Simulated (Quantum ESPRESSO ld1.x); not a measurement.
Li2+, configuration 1s1. Method: scalar-relativistic Kohn-Sham, LDA (Slater exchange, Perdew-Zunger correlation), spin-polarised, spherical densities, point nucleus; open shells are filled with parallel spins first; computed with ld1.x of Quantum ESPRESSO 7.5.

Unscreened Slater integrals over Kohn-Sham orbitals (hartree). They are taken over the spin-up orbitals. Empty in this configuration: 2s.

\begin{tabular}{lr}
integral & value \\ \hline
F0(1s,1s) & 1.8431 \\
F0(1s,2s) & 0.55968 \\
G0(1s,2s) & 0.052365 \\
F0(2s,2s) & 0.39877 \\
\end{tabular}

Run time: the calculation behind this took 1.2 s of wall time on one thread (processor not recorded).
